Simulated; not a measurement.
Born–Oppenheimer molecular dynamics of ClH3Sn (5 atoms, charge 0, multiplicity 1). It starts from a relaxed structure.

All numbers below come from RKS PBE-D4/def2-SVPD.

```json
{
 "ensemble": "NVT, Nosé–Hoover chain",
 "time step": "0.5 fs",
 "steps asked": "150",
 "set temperature": "1000 K",
 "thermostat": "time constant 100 fs, chain length 3 (defaults)",
 "temperature schedule": "37 steps to 1000 K, then 113 steps to 3000 K",
 "seed": "646101"
}
```

First frame:

```xyz
5
Properties=species:S:1:pos:R:3
Sn -0.066 0.000 0.024
H 0.054 0.000 1.739
Cl 2.193 0.000 -0.774
H -0.774 1.435 -0.605
H -0.774 -1.435 -0.605
```

Problem. What does the run give?

Solution. All steps were run.

| Quantity | Value |
| --- | --- |
| steps done | 150 |
| time covered | 75 fs |
| mean temperature over the second half | 560 K |
| spread of the potential energy over the second half | 20.9 meV per atom |
| mean potential energy of the second half above the start | 42.2 meV per atom |

The conserved energy stayed within 0.3 meV per atom of its start (net change 0.15 meV per atom), so the integration is sound. The schedule's set-point averaged 2336 K over the second half and the system 560 K, so it lags behind the ramp. A run of 0.075 ps of so small a system gives no equilibrium averages.

Problem. What happens to the structure?

Solution. The same pairs are bonded in the first frame and the last. Pairs count as bonded within 1.25 times the sum of covalent radii (0.12 Å more for H–H). The details hang on the random start.

Problem. How do temperature and energy run in time?

Solution. 
| time (fs) | T (K) | potential energy less start (eV) | conserved less start (meV/atom) |
| --- | --- | --- | --- |
| 0 | 1000 | 0.000 | 0.00 |
| 2.5 | 735 | 0.103 | 0.13 |
| 5 | 402 | 0.233 | 0.22 |
| 7.5 | 424 | 0.224 | 0.16 |
| 10 | 509 | 0.191 | 0.03 |
| 12.5 | 205 | 0.310 | 0.16 |
| 15 | 111 | 0.347 | 0.26 |
| 17.5 | 554 | 0.175 | 0.02 |
| 20 | 620 | 0.151 | 0.08 |
| 22.5 | 434 | 0.225 | 0.21 |
| 25 | 547 | 0.182 | 0.18 |
| 27.5 | 838 | 0.070 | 0.04 |
| 30 | 703 | 0.125 | 0.06 |
| 32.5 | 311 | 0.280 | 0.27 |
| 35 | 415 | 0.240 | 0.10 |
| 37.5 | 445 | 0.230 | 0.08 |
| 40 | 223 | 0.318 | 0.22 |
| 42.5 | 291 | 0.293 | 0.23 |
| 45 | 707 | 0.133 | 0.10 |
| 47.5 | 913 | 0.058 | 0.04 |
| 50 | 732 | 0.135 | 0.23 |
| 52.5 | 810 | 0.108 | 0.12 |
| 55 | 793 | 0.120 | 0.05 |
| 57.5 | 358 | 0.294 | 0.20 |
| 60 | 101 | 0.395 | 0.26 |
| 62.5 | 289 | 0.323 | 0.16 |
| 65 | 484 | 0.251 | 0.06 |
| 67.5 | 360 | 0.304 | 0.24 |
| 70 | 618 | 0.208 | 0.19 |
| 72.5 | 1040 | 0.052 | 0.00 |
| 75 | 837 | 0.142 | 0.15 |

Time of the run: 4.9 min on 1 thread of Arm Neoverse V1 (shared host), peak memory 0.14 GiB.
